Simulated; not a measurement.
`C[SiH](O)F` + `[CH3]`• → `[CH2][SiH](O)F`• + CH₄  (hydrogen abstraction from a C–H bond)

Isolated molecules relaxed with PBE0-D4/def2-TZVP; ΔE leaves out vibrations. CCSD(T)/CBS is the MP2 limit (def2-TZVPP, def2-QZVPP) plus CCSD(T) − MP2 in def2-TZVPP, frozen cores. This one scheme is used for every species. Functionals use def2-TZVPP. B3LYP here is the variant with VWN-RPA as its local correlation; programs differ in this. HSE06 is defined as in plane-wave codes. Open shells (•) are unrestricted, without spin–orbit coupling. Each species was taken in one conformer, which may not be the lowest.

`C[SiH](O)F`:

Cartesian coordinates in Å:
```
C -0.474 0.176 1.039
Si 0.410 0.284 -0.583
O 0.799 -1.177 -1.202
F -0.556 1.060 -1.598
H -0.709 1.175 1.415
H 0.145 -0.331 1.782
H -1.415 -0.374 0.943
H 1.682 1.032 -0.518
H 0.118 -1.846 -1.278
```

`[CH3]`•:

Cartesian coordinates in Å:
```
C 0.000 0.000 0.000
H -1.026 0.330 0.076
H 0.220 -1.033 -0.225
H 0.806 0.704 0.150
```

`[CH2][SiH](O)F`•:

Cartesian coordinates in Å:
```
C 0.837 -0.004 0.962
Si -0.174 0.349 -0.523
O -1.586 -0.472 -0.529
F 0.716 -0.050 -1.789
H 1.897 -0.236 0.909
H 0.432 0.052 1.968
H -0.554 1.768 -0.675
H -1.568 -1.407 -0.323
```

CH₄:

```xyz
5

C     0.000    0.000    0.000
H    -0.573    0.869    0.324
H     0.185   -0.652    0.853
H     0.951    0.328   -0.419
H    -0.563   -0.544   -0.758
```

```json
{"level": "B3LYP-D4", "ΔE (kJ/mol)": "-18.7", "difference from CCSD(T)/CBS": "-2.6"}
{"level": "HSE06-D4", "ΔE (kJ/mol)": "-17.1", "difference from CCSD(T)/CBS": "-1.0"}
{"level": "ωB97M-V", "ΔE (kJ/mol)": "-16.7", "difference from CCSD(T)/CBS": "-0.6"}
{"level": "PBE-QIDH", "ΔE (kJ/mol)": "-15.6", "difference from CCSD(T)/CBS": "0.5"}
{"level": "r2SCANh", "ΔE (kJ/mol)": "-16.0", "difference from CCSD(T)/CBS": "0.1"}
{"level": "CAM-B3LYP", "ΔE (kJ/mol)": "-18.3", "difference from CCSD(T)/CBS": "-2.2"}
{"level": "HF/def2-SVP", "ΔE (kJ/mol)": "-16.7", "difference from CCSD(T)/CBS": "-0.6"}
{"level": "CCSD(T)/def2-SVP", "ΔE (kJ/mol)": "-16.1", "difference from CCSD(T)/CBS": "0.0"}
{"level": "MP2/def2-QZVPP", "ΔE (kJ/mol)": "-13.7", "difference from CCSD(T)/CBS": "2.4"}
{"level": "MP2/CBS(def2)", "ΔE (kJ/mol)": "-13.7", "difference from CCSD(T)/CBS": "2.4"}
{"level": "CCSD(T)/CBS", "ΔE (kJ/mol)": "-16.1", "difference from CCSD(T)/CBS": "0"}
```

Largest T1 diagnostic among the species: 0.012.

Leaving LDA and LC-ωPBE aside and taking each functional with its dispersion term where it has one, the values, not all of them listed here, spread over 4.9 kJ/mol, from B97M-V to r2SCAN0-D4.

CCSD(T)/CBS has its own doubt, a few kJ/mol and more with outer-core shells, so smaller differences from it don't rank the levels.

Wall-clock times of runs on species here (4 to 9 atoms): HSE06-D4/def2-TZVPP single point, 0.45 s on 2 threads; B3LYP-D4/def2-TZVPP single point (4 runs), 0.4 to 3.9 s each on 2 to 4 threads; r2SCAN0-D4/def2-TZVPP single point (4 runs), 0.5 to 3.7 s each on 2 to 4 threads; CCSD(T)/def2-QZVPP single point (2 runs), 4.8 to 8.5 s each on 2 threads; MP2/def2-QZVPP single point (2 runs), 7 to 17 s each on 2 to 4 threads; CCSD(T)/def2-TZVPP single point (4 runs), 0.55 to 54 s each on 2 to 4 threads. The processor was Intel Xeon Platinum 8581C (where recorded). Some hosts were shared, so the times are rough. The program was a development build.
